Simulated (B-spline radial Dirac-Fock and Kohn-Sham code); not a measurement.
# Auger decay of the 1s hole in At⁵⁺

System: At⁵⁺ in the configuration 1s2 2s2 2p6 3s2 3p6 3d10 4s2 4p6 4d10 4f14 5s2 5p6 5d10 6s2.

Calculated with a radial finite-basis atomic code, using independent-particle rates on relativistic LDA orbitals of the hole state (multipoles up to L = 3, Coulomb Auger matrix elements, transition energies from Dirac-Fock). Kinetic energies are configuration averages from the vacuum level; the two-hole energies are estimated from single-hole states. The rates lack the Breit term, which in heavy atoms raises K-L1L1 and K-L1L2.

```
transition  kinetic energy (eV)  width (meV)  share (%)
    K-L1L1              60401.9          164        9.0
    K-L1L2              61119.0          248       13.6
    K-L2L2              61743.0         20.2        1.1
    K-L1L3              63715.8          169        9.2
    K-L2L3              64369.4          381       20.9
    K-L3L3              66961.7          135        7.4
    K-L1M1              73739.9         66.4        3.6
    K-L1M2              74043.3         56.8        3.1
    K-L2M1              74440.6         40.4        2.2
    K-L1M3              74641.3         40.2        2.2
    K-L2M3              75345.8         76.2        4.2
    K-L3M1              77014.5         26.8        1.5
    K-L1N1              77070.7         17.1        0.9
    K-L3M2              77321.9         67.6        3.7
    K-L3M3              77923.7         54.8        3.0
    K-L2N3              78069.6         18.5        1.0
```

The listed channels hold 87 % of the non-radiative rate. Summed by principal shells, of 1.82 eV in all: KLL 61.2 %, KLM 26.2 %, KLN 6.5 %, KMM 2.7 %, KLO 1.4 %, KMN 1.3 %.
